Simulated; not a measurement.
An input meant for Cu(AsH3)(vinyl) (C₂H₆AsCu) (charge 0, triplet).

```yaml
crystal:
  periodic: [false, false, false]
  atoms:
    - {symbol: Cu, position_ang: [-0.087846, -0.315230, 0.152060]}
    - {symbol: As, position_ang: [-0.097465, -0.337397, 2.472787]}
    - {symbol: H, position_ang: [1.187580, -0.128535, 3.242102]}
    - {symbol: H, position_ang: [-0.558770, -1.564291, 3.226588]}
    - {symbol: H, position_ang: [-0.929204, 0.665953, 3.239727]}
    - {symbol: C, position_ang: [-0.078591, -0.302296, -1.752800]}
    - {symbol: C, position_ang: [0.211107, 0.755887, -2.527449]}
    - {symbol: H, position_ang: [-0.325108, -1.222028, -2.310430]}
    - {symbol: H, position_ang: [0.476837, 1.738449, -2.115180]}
    - {symbol: H, position_ang: [0.201461, 0.709487, -3.627405]}
basis:
  gaussian: {orbitals: def2-TZVP}
magnetization: {spin_polarized: true, initial_magnetization: 2}
hamiltonian: {xc: {name: HF}}
correlation: {active_space: {window: {electrons: 2, orbitals: 1}}}
scf: {omitted_lower_state_checks: [starts]}
```

```sh
$ dft run in.yaml --threads 4 --pin off --events-out ev --progress --plain --max-ram 3916MiB
```

It prints (some lines left out):

```
Error: invalid value for `correlation.active_space`: it starts from restricted Hartree–Fock orbitals; set hamiltonian.xc: hf without magnetization.spin_polarized
```

Time and hardware: the run behind this (10 atoms in its input) lasted 0.05 s of wall time on 4 threads of Arm Neoverse V2. The host was shared, so the time is rough. The program was a development build.
